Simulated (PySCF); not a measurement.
H4O4P (SMILES O=P(O)(O)[OH2+]), charge +1, singlet, geometry from GFN2-xTB.

Input for PySCF:
```python
from pyscf import gto, scf, dft

mol = gto.Mole()
mol.atom = '''
    O     0.353403    1.406019   -0.687025
    P    -0.148925    0.222062   -0.050697
    O    -0.436129    0.142859    1.465607
    O    -1.148918   -0.743591   -0.709835
    O     1.292299   -0.976420   -0.053294
    H    -0.390848    0.983460    1.925291
    H    -1.323706   -0.580650   -1.639085
    H     2.179922   -0.588382   -0.153708
    H     1.283260   -1.776291    0.504339
'''
mol.basis = '6-31g**'
mol.charge = 1
mol.spin = 0
mol.verbose = 4
mol.build()

mf = dft.RKS(mol)
mf.xc = 'camb3lyp'
mf.kernel()
```

### Question
What does this run give for the HOMO-LUMO gap, number of basis functions, total energy, Mulliken (on the basis functions themselves) charges in atom order, HOMO energy?

### Answer

HOMO-LUMO gap: 11.79 eV
number of basis functions: 94
total energy: -644.326168 Ha
Mulliken (on the basis functions themselves) charges in atom order: O1 -0.42, P2 1.22, O3 -0.48, O4 -0.46, O5 -0.54, H6 0.41, H7 0.41, H8 0.43, H9 0.43
HOMO energy: -16.20 eV
